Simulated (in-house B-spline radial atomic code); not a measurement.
Atomic self-consistent-field run: Pa XXIII (Pa22+). Method: scalar-relativistic (X2C) r2SCAN, spin-polarised, spherical fractional occupations, Fermi nucleus of rms radius 5.69952 fm. Calculated with an all-electron radial atomic-structure program (B-spline basis).

Command:
```bash
python run_scf.py task.json out
```
Settings (nuclear radius in fm, mass in u):
```
Z                91
configuration    [Xe] 4f14 5d1
hamiltonian      x2c
method           r2scan
spin_polarised   True
nucleus          fermi
rms_radius       5.69952
atomic_mass      231.03588
speed_of_light   137.035999084
```

Output (hartree, bohr):
```
 radial grid: 61 intervals, B-splines of order 8, outer radius 6.3877 bohr

 iter        energy (Eh)    residual
    1      -27038.687087    2.13e-01
    2      -27038.702326    2.73e-03
    3      -27038.702339    1.18e-03
    4      -27038.702340    5.48e-04
    5      -27038.702340    3.53e-05
    6      -27038.702340    1.33e-05
    7      -27038.702340    2.21e-06
    8      -27038.702340    1.18e-07

 total energy                    -27038.70234
 kinetic                           32964.5009
 electron-nucleus                 -68366.7878
 Hartree                            8819.7264
 exchange-correlation               -456.1418

 orbital      occ     eigenvalue          <r>       <r^2>       <1/r>       r_max
 1s up      1.000     -4154.0341    0.0129443 0.000241738     138.454    0.007217
 1s down    1.000     -4154.0344    0.0129443 0.000241737     138.454    0.007217
 2s up      1.000      -789.7607    0.0572429  0.00395658     33.1045     0.04889
 2s down    1.000      -789.7449    0.0572425  0.00395653     33.1049     0.04889
 2p up      3.000      -666.8696     0.053293  0.00349857      24.414     0.04098
 2p down    3.000      -666.8567    0.0532925   0.0034985     24.4142     0.04098
 3s up      1.000      -212.9739     0.149411   0.0257138     11.7165       0.139
 3s down    1.000      -212.9710      0.14941   0.0257128     11.7164       0.139
 3p up      3.000      -178.4338     0.152874   0.0272429     9.44506      0.1407
 3p down    3.000      -178.4297     0.152871   0.0272416     9.44508      0.1407
 3d up      5.000      -145.7181     0.140045   0.0229354     8.55213      0.1154
 3d down    5.000      -145.7082     0.140047   0.0229356     8.55196      0.1154
 4s up      1.000       -67.5571     0.324645    0.119059     4.92367      0.3096
 4s down    1.000       -67.5459     0.324684    0.119083     4.92244      0.3097
 4p up      3.000       -56.0949     0.347032    0.136856     4.13059      0.3285
 4p down    3.000       -56.0853     0.347049    0.136859     4.12984      0.3285
 4d up      5.000       -43.7009     0.360954     0.14985     3.67663      0.3326
 4d down    5.000       -43.6882     0.360917    0.149801     3.67656      0.3326
 5s up      1.000       -27.7839     0.653183    0.475108     2.24878      0.6336
 5s down    1.000       -27.7173     0.652306    0.473949     2.25405       0.633
 5p up      3.000       -23.8987     0.711091    0.564229     1.94414      0.6899
 5p down    3.000       -23.8179     0.710032     0.56269      1.9486      0.6891
 4f up      7.000       -30.8516     0.355663    0.147425      3.3309      0.2892
 4f down    7.000       -30.8364      0.35547    0.147221     3.33197      0.2892
 5d up      1.000       -19.3798     0.782229    0.686689     1.71128      0.7555
```

Cost of the run: 0.4 s on 1 thread of Arm Neoverse V2, with other jobs on the host.

One-electron X2C: radii and densities carry no picture-change correction, so inner-shell <1/r> comes out high (for 1s by about 2 % at Z = 33, 5 % at 54, 10 % at 75, 30 % at 118) and <r> low.
